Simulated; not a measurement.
AlClH2SSi (`Cl[SiH]1[AlH][S]1`). Total charge 0; spin multiplicity 1.

Z-matrix (Å, degrees):
```
Si
Al 1 2.313
S 1 2.178 2 58.0
Cl 1 2.062 2 123.9 3 98.6
H 1 1.481 2 129.8 3 -93.6
H 2 1.572 1 165.9 3 -174.8
```

Q: List the harmonic frequencies (cm⁻¹, unscaled) at PBE0-D4/def2-TZVP. (An estimate is asked.)

A: The calculation gave: 133, 164, 340, 399, 421, 495, 521, 603, 661, 789, 1976, 2231.

Q: Is this a minimum?

A: Yes, all 12 modes are real.

Q: Give the ideal-gas thermochemistry at 298.15 K and 1 bar (rigid rotor, harmonic oscillator; point group C1, symmetry number 1).

A: Zero-point energy 52.2 kJ/mol; H(298) − E = 70.2 kJ/mol; entropy 330.0 J/(mol·K), of which translation 169.0, rotation 115.9, vibration 45.1; G(298) − E = -28.2 kJ/mol.

Q: And at 400, 500, 600, 800 and 1000 K?

A: 
```tsv
T (K)	H − E (kJ/mol)	S (J/mol/K)	G − E (kJ/mol)
400	79.9	357.8	-63.3
500	90.1	380.7	-100.2
600	101.0	400.4	-139.3
800	123.8	433.1	-222.8
1000	147.6	459.7	-312.1
```

Wall-clock times of runs on this molecule (6 atoms): PBE0-D4/def2-TZVP relaxation, 21 s; PBE0-D4/def2-TZVP vibrational analysis, 76 s. They ran on 2 threads of Intel Xeon Platinum 8488C. The hosts were shared with other jobs. The program was a development build.
